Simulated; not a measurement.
All-electron atom: Bi2+ in [Hg] 6p1. All-electron calculation, scalar-relativistic Kohn-Sham, TASK exchange with Perdew-Wang LDA correlation, spin-polarised, spherical densities, finite nucleus; open shells are filled with parallel spins first (spin-orbit coupling, left out, can overturn this in heavy ions); meta-GGA in the generalised Kohn-Sham scheme; Fermi nuclear charge, rms radius 5.5211 fm. Program: a radial shooting solver on a logarithmic mesh with Libxc functionals.

Unscreened Slater integrals over Kohn-Sham orbitals (hartree). They are taken over the spin-up orbitals.

integral,value
"F0(6p,6p)",0.35445
"F2(6p,6p)",0.19369
"F0(6p,6s)",0.38602
"G1(6p,6s)",0.24367
"F0(6p,5d)",0.43305
"F2(6p,5d)",0.14174
"G1(6p,5d)",0.055382
"G3(6p,5d)",0.047722
"F0(6p,5p)",0.44631
"F2(6p,5p)",0.11055
"G0(6p,5p)",0.020183
"G2(6p,5p)",0.027091
"F0(6s,6s)",0.43285
"F0(6s,5d)",0.51213
"G2(6s,5d)",0.10506
"F0(6s,5p)",0.53366
"G1(6s,5p)",0.042740
"F0(5d,5d)",0.73558
"F2(5d,5d)",0.38376
"F4(5d,5d)",0.25650
"F0(5d,5p)",0.81947
"F2(5d,5p)",0.41485
"G1(5d,5p)",0.50876
"G3(5d,5p)",0.31656
"F0(5p,5p)",0.94511
"F2(5p,5p)",0.50845

Derived for the open shells (J is the average intra-shell exchange parameter used in DFT+U). 6p: J = F2/5 = 0.03874 hartree.

Cost: the calculation behind this took 0.3 s of wall time on one thread (processor not recorded).
